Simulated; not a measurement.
Geometry (Å), basis def2-TZVPD:
```xyz
2

Cu     0.00000     0.00000    -0.05355
H      0.00000     0.00000     1.55291
```

Output of a run of the program:

```
WARN dft: RAYON_NUM_THREADS=1 ignored (pool sized by the plan → 1); use --threads N
Functional definition: wB97X
integrals: 0.02 GiB planned
589 factors; their error is unknown
integrals: 0.05 GiB planned
115 factors; integrals over basis functions are off by at most 1.5e-4 eV
mean field: 0.19 GiB planned
mean field evaluation 1: about -44653.3642 eV, gradient 6.2e1 eV
mean field evaluation 2: about -44626.5384 eV, gradient 2.1e2 eV
mean field evaluation 4: about -44657.0707 eV, gradient 2.5e0 eV
mean field evaluation 8: about -44657.0837 eV, gradient 4.8e-2 eV
mean field evaluation 16: about -44657.1512 eV, gradient 7.9e-6 eV
mean field -44657.15117184 eV, -1641.1200358609 hartree, gradient 7.9e-6 eV, S^2 0.000000; 0 other end points of the search recorded, 0 dependent functions left out
reference -44657.15114027 eV, -1641.1200347008 hartree; 15, 15 occupied and 42, 42 virtual orbitals, 589 factors
Total energy: -44657.15114027 eV, -1641.1200347008 hartree
```

**Question.** Write an input that produces this run.

**Answer.** This is not unique; one that fits is 
Input:
```yaml
crystal:
  periodic: [false, false, false]
  atoms:
    - {symbol: Cu, position_ang: [-0.00000000, -0.00000000, -0.05354870]}
    - {symbol: H, position_ang: [0.00000000, 0.00000000, 1.55291225]}
basis:
  gaussian:
    orbitals: def2-TZVPD
hamiltonian:
  xc: {name: wB97X}
```
